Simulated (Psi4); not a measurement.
C4H8O (SMILES CCC(C)=O), singlet, geometry from GFN2-xTB.

Input for Psi4:
```
memory 2 GB

molecule mol {
0 1
  C     1.787863    0.544610   -0.266479
  C     0.839513   -0.286027    0.602045
  C    -0.538329   -0.299849   -0.029006
  C    -1.435633    0.836520    0.389677
  O    -0.879101   -1.146428   -0.814551
  H     2.791165    0.525133    0.152032
  H     1.458160    1.579709   -0.322671
  H     1.824240    0.138413   -1.274419
  H     1.211594   -1.310190    0.655344
  H     0.791908    0.135313    1.606665
  H    -0.897646    1.780274    0.352548
  H    -1.753043    0.669216    1.417824
  H    -2.314052    0.882031   -0.248336
}

set basis sto-3g
set reference rks

energy('pbe')
print_variables()
```

Problem. What does this run give for the total energy, number of basis functions, nuclear repulsion energy?

Solution. 
| Quantity | Result |
|---|---|
| total energy | -229.2226 Eh |
| number of basis functions | 33 |
| nuclear repulsion energy | 177.2625 Eh |
